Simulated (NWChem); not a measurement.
|  | SMILES | formula | geometry optimised at |
|---|---|---|---|
| A | [O]=[Ru](=[O])(=[O])=[O] | RuO4 | PBE0/def2-SVP |
| B | [F][Y]([F])[F] | YF3 | PBE-D3(BJ)/def2-SVP |
| C | Cl[Si](Cl)(N)N | SiN2H4Cl2 | B3LYP/6-31G* (spherical d) |
| D | [Cd]=[S] | CdS | PBE-D3(BJ)/def2-SVP |

Q: Rank by dipole moment, lowest first, as NWChem gives it at HCTH/407/def2-SVP; def2 core potentials past Kr. Flexible species stand in one conformer each, which need not be the lowest.

A: A (0.00 D), B (1.17 D), C (2.55 D), D (5.13 D)
